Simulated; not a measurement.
Ideal-gas functions of CH₄ClGe (`[CH3][GeH][Cl]`) radical at 400 K and 1 bar, from a frequency run at PBE0-D4/def2-TZVP.

Molar mass 124.11 g/mol, point group C1 (symmetry number 1), electronic degeneracy 2, moments of inertia 43.682, 150.862, 188.158 u Å². Harmonic wavenumbers (cm⁻¹, unscaled): 117, 159, 409, 514, 589, 642, 784, 848, 1240, 1437, 1446, 2058, 3059, 3153, 3172.

Use S(trans) = R[1.5 ln M + 2.5 ln T − 1.1517]; rotational temperatures θ = 24.2544 K / I; S(rot) = R[ln(√π/σ · √(T³/θAθBθC)) + 1.5]; for each mode x = 1.438777 ν̃/T, S = R[x/(eˣ − 1) − ln(1 − e⁻ˣ)] and H = RT x/(eˣ − 1); 1 cm⁻¹ = 0.0119627 kJ/mol; R = 8.31446 J/(mol·K).

Problem. By hand: the entropy, in J/(mol·K).

Solution. Translation 175.1. Rotation: θ = 0.5552, 0.1608, 0.1289 K, giving 110.5. Vibration, mode by mode: 15.57, 13.07, 5.82, 4.30, 3.47, 2.99, 2.00, 1.66, 0.53, 0.29, 0.29, 0.04, 0.00, 0.00, 0.00, in all 50.0. Electronic 5.8. Sum 341.4 J/(mol·K).

Problem. By hand: H − E and G − E in kJ/mol, counted from the electronic energy.

Solution. Zero-point energy ½ × 19627 × 0.0119627 = 117.4; thermal vibration 11.0; translation, rotation and pV give 4 RT = 13.3. H − E = 141.7 kJ/mol, and G − E = 141.7 − 400 × 341.4/1000 = 5.1 kJ/mol.

Vibration gives 15 % of the entropy, 15.6 J/(mol·K) of it from the mode under 150 cm⁻¹: soft modes count most, and the harmonic formula is weakest for them. The sum counts one conformer and one mirror image; others add a mixing term.

Wall-clock times of runs on this molecule (7 atoms): PBE0-D4/def2-TZVP relaxation, 16 s; PBE0-D4/def2-TZVP vibrational analysis, 66 s. They ran on 4 threads (processor not recorded). The program was a development build.
